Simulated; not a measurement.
Reactions of C$_{2}$H$_{9}$NSi$_{2}$, SMILES `C=N[SiH](C)[SiH3]`.

Gas-phase electronic energies from the program, PBE0-D4/def2-TZVP geometries. CBS: MP2 limit from def2 TZ/QZ plus the TZ coupled-cluster correction, frozen cores. This one scheme is used for every species. For As, Ga, Ge outer-core shells are correlated without core-valence functions, which leaves a few kJ/mol of doubt a bond. Scalar relativity is left out up to krypton. Each species was taken in one conformer, which may not be the lowest.

Order these by ΔE at CCSD(T)/CBS, lowest first. (Best estimate.)
A. `C=N[SiH](C)[SiH3]` + `[NH2][GaH][SiH3]` → `[SiH3][NH][GaH][SiH3]` + `C=N[SiH2]C`
B. `C=N[SiH](C)[SiH3]` + `FC[SiH]([SiH3])Cl` → `C=N[SiH](C)Cl` + `FC[SiH]([SiH3])[SiH3]`
C. `C=N[SiH](C)[SiH3]` + `[F][Ge]([SH])([Cl])[Cl]` → `[F][Ge]([SiH3])([SH])[Cl]` + `C=N[SiH](C)Cl`
D. `C=N[SiH](C)[SiH3]` + `B1OCO1` → `C=N[SiH2]C` + `[SiH3]B1OCO1`
E. `C=N[SiH](C)[SiH3]` + H–F → `C[SiH](F)[SiH3]` + `C=N`
F. `C=N[SiH](C)[SiH3]` + `[SiH3]C[AsH2]` → `C[SiH]([SiH3])[AsH2]` + `C=NC[SiH3]`
G. `C=N[SiH](C)[SiH3]` + `O[SiH](O)S` → `O[SiH](O)S[SiH3]` + `C=N[SiH2]C`
H. `C=N[SiH](C)[SiH3]` + `[CH3][Al]([OH])[OH]` → `[CH3][Al]([OH])[O][SiH3]` + `C=N[SiH2]C`

H (-115.5 kJ/mol), E (-92.9 kJ/mol), C (-80.5 kJ/mol), G (-69.4 kJ/mol), A (-59.4 kJ/mol), B (-33.1 kJ/mol), D (+12.9 kJ/mol), F (+33.7 kJ/mol).

Largest T1 diagnostic: 0.015, for `[SiH3]B1OCO1`.

Wall times of runs on species here (2 to 14 atoms): PBE0-D4/def2-TZVP relaxation (21 runs), 0.76 to 98 s each on 2 to 4 threads, plus one NVIDIA H100 GPU for one of the runs; PBE0-D4/def2-TZVP vibrational analysis (13 runs), 1.2 s to 3.5 min each on 2 to 4 threads. They ran on various AMD EPYC, Arm Neoverse and Intel Xeon processors (where recorded). Some hosts and some GPUs were shared, and the program was a development build.
